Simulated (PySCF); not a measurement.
Isomers of C6H8F4, mass 156.056 u with the commonest isotopes. The calculation used PBE0-D3(BJ)/def2-SVP geometry optimisation, gas phase (PySCF). One conformer each, none proved a minimum here; rigid rotors.

Question: Order these by rotational constant A, largest first.
A. `[CH3:1]/[CH:2]=[C:3](/[CH2:4][F:5])[CH2:6][C:7]([F:8])([F:9])[F:10]` with C2–C3–C4–F5 128°, C2–C3–C6–C7 90°
B. `[F:1][C:2]([F:3])([F:4])[CH2:5][C:6]1([F:7])[CH2:8][CH2:9][CH2:10]1` with C2–C5–C6–F7 60°, C5–C6–C8–C9 101°, C6–C8–C9–C10 18°, C8–C9–C10–C6 -18°, C5–C6–C10–C9 -97°
C. `[CH3:1][C@:2]1([F:3])[CH2:4][C@@H:5]([C:6]([F:7])([F:8])[F:9])[CH2:10]1` with C1–C2–C4–C5 -99°, C2–C4–C5–C6 -139°, C4–C5–C10–C2 18°, C1–C2–C10–C5 99°
D. `[CH3:1]/[C:2](=[CH:3]/[CH2:4][F:5])[CH2:6][C:7]([F:8])([F:9])[F:10]` with C2–C3–C4–F5 47°, C1–C2–C6–C7 -87°
E. `[CH3:1]/[CH:2]=[C:3](\[CH2:4][F:5])[CH2:6][C:7]([F:8])([F:9])[F:10]` with C2–C3–C4–F5 -132°, C2–C3–C6–C7 -92°
F. `[CH3:1][C:2]([CH3:3])([F:4])[CH2:5][C:6]([F:7])=[C:8]([F:9])[F:10]` with C1–C2–C5–C6 58°, C2–C5–C6–F7 -81°

Answer: C (2750 MHz), B (2414 MHz), F (2172 MHz), E (1751 MHz), D (1711 MHz), A (1489 MHz).

Question: Order these by dipole moment, largest first.
A. `[CH3:1]/[C:2](=[CH:3]/[CH2:4][F:5])[CH2:6][C:7]([F:8])([F:9])[F:10]` with C2–C3–C4–F5 47°, C1–C2–C6–C7 -87°
B. `[CH3:1]/[CH:2]=[C:3](\[CH2:4][F:5])[CH2:6][C:7]([F:8])([F:9])[F:10]` with C2–C3–C4–F5 -132°, C2–C3–C6–C7 -92°
C. `[F:1][C:2]([F:3])([F:4])[CH2:5][C:6]1([F:7])[CH2:8][CH2:9][CH2:10]1` with C2–C5–C6–F7 60°, C5–C6–C8–C9 101°, C6–C8–C9–C10 18°, C8–C9–C10–C6 -18°, C5–C6–C10–C9 -97°
D. `[F:1][CH:2]([F:3])[CH:4]1[C@@H:5]([F:6])[CH2:7][CH2:8][C@@H:9]1[F:10]` with F1–C2–C4–C5 174°, C2–C4–C5–F6 -39°, C4–C5–C7–C8 29°, C5–C7–C8–C9 -7°, C7–C8–C9–F10 98°
E. `[CH3:1][C@:2]1([F:3])[CH2:4][C@@H:5]([C:6]([F:7])([F:8])[F:9])[CH2:10]1` with C1–C2–C4–C5 -99°, C2–C4–C5–C6 -139°, C4–C5–C10–C2 18°, C1–C2–C10–C5 99°

Answer: C (3.02 D), B (2.60 D), E (2.38 D), A (2.12 D), D (0.93 D).

Question: Order these by radius of gyration √(Σ m r²/M), largest first.
A. `[CH3:1][C@:2]1([F:3])[CH2:4][C@@H:5]([C:6]([F:7])([F:8])[F:9])[CH2:10]1` with C1–C2–C4–C5 -99°, C2–C4–C5–C6 -139°, C4–C5–C10–C2 18°, C1–C2–C10–C5 99°
B. `[CH3:1]/[C:2](=[CH:3]/[CH2:4][F:5])[CH2:6][C:7]([F:8])([F:9])[F:10]` with C2–C3–C4–F5 47°, C1–C2–C6–C7 -87°
C. `[F:1][C:2]([F:3])([F:4])[CH2:5][C:6]1([F:7])[CH2:8][CH2:9][CH2:10]1` with C2–C5–C6–F7 60°, C5–C6–C8–C9 101°, C6–C8–C9–C10 18°, C8–C9–C10–C6 -18°, C5–C6–C10–C9 -97°
D. `[CH3:1]/[CH:2]=[C:3](/[CH2:4][F:5])[CH2:6][C:7]([F:8])([F:9])[F:10]` with C2–C3–C4–F5 128°, C2–C3–C6–C7 90°
E. `[F:1][CH:2]([F:3])[CH:4]1[C@@H:5]([F:6])[CH2:7][CH2:8][C@@H:9]1[F:10]` with F1–C2–C4–C5 174°, C2–C4–C5–F6 -39°, C4–C5–C7–C8 29°, C5–C7–C8–C9 -7°, C7–C8–C9–F10 98°
F. `[CH3:1]/[CH:2]=[C:3](\[CH2:4][F:5])[CH2:6][C:7]([F:8])([F:9])[F:10]` with C2–C3–C4–F5 -132°, C2–C3–C6–C7 -92°

Answer: F (2.262 Å), A (2.226 Å), D (2.202 Å), B (2.178 Å), C (2.113 Å), E (2.013 Å).

```tsv
SMILES	point group	Ia (u·Å²)	Ib (u·Å²)	Ic (u·Å²)	κ	μa (D)	μb (D)	μc (D)
C[C@]1(F)C[C@@H](C(F)(F)F)C1	Cs	183.80	674.91	688.03	-0.99	1.31	1.99	0.02
C/C=C(/CF)CC(F)(F)F	C1	339.33	478.55	695.24	-0.14	1.21	1.96	0.10
FC(F)(F)CC1(F)CCC1	C1	209.37	568.95	615.24	-0.92	2.33	1.42	1.31
C/C=C(\CF)CC(F)(F)F	C1	288.60	570.93	737.75	-0.62	2.09	1.52	0.20
FC(F)C1[C@@H](F)CC[C@@H]1F	C1	338.99	400.09	525.13	0.14	0.79	0.35	0.34
C/C(=C/CF)CC(F)(F)F	C1	295.40	513.19	671.31	-0.52	1.27	1.69	0.19
CC(C)(F)CC(F)=C(F)F	C1	232.63	595.29	702.90	-0.82	2.04	0.42	1.64
```

Cost: 7 timed runs behind this (PBE0-D3(BJ)/def2-SVP geometry optimisation; inputs of 18 atoms) took 1.7 to 9.1 min of wall time each (median 4.8 min), on one thread of various Arm Neoverse and Intel Xeon processors. The hosts were shared with other jobs, which can slow a run.
